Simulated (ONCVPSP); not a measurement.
## Building the ONCV potential for thorium (PBE, scalar-relativistic).

| Quantity | Value |
| --- | --- |
| Element | thorium (Th) |
| Generator | ONCVPSP 4.0.1 |
| Type | optimised norm-conserving Vanderbilt (ONCV) |
| Functional | PBE |
| Relativity | scalar-relativistic |
| Frozen core | [Xe] 4f14 5d10 |
| Valence charge | 12 |
| Reference configuration | 6s2 6p6 6d1 (charge +3) |
| Partial waves | 6s: rc 1.50 bohr, ncon 3, nbas 8, qcut 4 1/bohr, 2 projectors, debl 0.4 Ha; 6p: rc 3.05 bohr, ncon 5, nbas 9, qcut 4.3 1/bohr, 2 projectors, debl 1.2 Ha; 6d: rc 2.45 bohr, ncon 4, nbas 7, qcut 4.1 1/bohr, 2 projectors, debl 2 Ha; f scattering state at 0.25 Ha: rc 3.30 bohr, ncon 5, nbas 8, qcut 3.3 1/bohr, 2 projectors, debl 3.9 Ha |
| Local potential | polynomial inside 1.30 bohr (lpopt 5, dvloc0 3 Ha) |
| Core correction | polynomial model core, fcfact 0.25 |

In the s channel the program set the typed energies aside and used -2.506, 0.250 Ha. In the p channel the program set the typed energies aside and used -1.662, 0.050 Ha. In the f channel the program set the typed energies aside and used -0.951, 0.050 Ha.

All-electron outer shells of the reference configuration (PBE, scalar-relativistic, ld1.x):

```json
{"shell": "6p", "level (eV)": "-45.23", "outermost node (bohr)": "0.92", "outermost maximum (bohr)": "1.67"}
{"shell": "6d", "level (eV)": "-22.87", "outermost node (bohr)": "1.12", "outermost maximum (bohr)": "2.25"}
```

Task: Estimate the cutoffs (Ha) at which the residual kinetic energy of the hardest occupied pseudo-wave falls to 1 and 0.1 mHa per electron.

Result: 74 Ha and 116 Ha.

Task: Does the potential have ghost states?

Result: Ghosts flagged at negative energy: s at -79.0 eV; GHOST(+) flagged for p at 9.6 eV, d at 82.5 eV. A true bound ghost makes a file unfit for plane-wave use.

Task: Which valence shell sets the plane-wave cutoff?

Result: 6s: 74 Ha for 1 mHa per electron, against 5 Ha for 6d.

Its largest configuration-test error is +12 meV (6s2 6p6 6d2 7s2). 1 of 4 tests not solved or not reliable.

Time and hardware: the ONCVPSP run behind this needed 7.5 s of wall time on one thread (processor not recorded).
